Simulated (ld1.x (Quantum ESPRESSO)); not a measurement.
**copper: ultrasoft pseudisation with PBE, scalar-relativistic reference atom.**

ld1.x (Quantum ESPRESSO) 7.5 input, shortened:

```
&input
   title='Cu', zed=29., rel=1, dft='PBE', iswitch=3,
   config='[Ar] 3d10 4s1 4p0'
 /
 &inputp
   pseudotype=3, tm=.true., lloc=-2, rcloc=1.95,
   nlcc=.false.
 /
6
4S  1  0   1.00   0.00  2.35  2.75  0.0
4S  1  0   0.00   0.95  2.35  2.75  0.0
4P  2  1   0.00   0.00  1.65  2.25  0.0
4P  2  1   0.00   0.30  1.65  2.25  0.0
3D  3  2  10.00   0.00  1.15  1.25  0.0
3D  3  2   0.00   0.15  1.15  1.25  0.0
 &test
   configts(1)='3d10 4s1 4p0'
 /
```

All-electron outer shells of the reference configuration (PBE, scalar-relativistic, ld1.x):

```
shell  level (eV)  outermost node (bohr)  outermost maximum (bohr)
   3s     -114.70                   0.29                      0.61
   3p      -72.14                   0.26                      0.62
   3d       -5.04                      –                      0.60
   4s       -4.61                   0.89                      2.27
   4p       -0.70                   0.97                      3.65
```

(1) Estimate the cutoffs (Ry, on a coarse ladder) from which the occupation-weighted sum of valence levels, in a spherical-Bessel basis at the reference potential, stays within 10 and 1 mRy of its value at 400 Ry.

(2) Does the potential have ghost states?

(3) Is the overlap operator S = 1 + Σ q|β⟩⟨β| positive definite (Bessel basis up to 400 Ry)?

(4) Which valence shell sets the plane-wave cutoff?

(5) Tests: 3d10 4s0 4p0; 3d9 4s0 4p0; 3d8 4s0 4p0; 3d9 4s2 4p0; 3d7 4s0 4p0; 3d10 4s0 4p1; 3d9 4s1 4p0. Which has the largest error in its energy relative to the reference configuration, and how large is it?

Answers

(1) 90 Ry and 140 Ry.

(2) No extra level below or beside the all-electron valence levels (s, p, d, f tested).

(3) Yes: its lowest eigenvalue is 0.48 (s channel).

(4) 3d: its level needs 90 Ry to come within 1 mRy, against 6 Ry for 4s.

(5) 3d7 4s0 4p0, with -785 meV (all-electron minus pseudo) on +128.21 eV.

Timing: the calculation behind this took 4.5 s of wall time on one thread (processor not recorded).
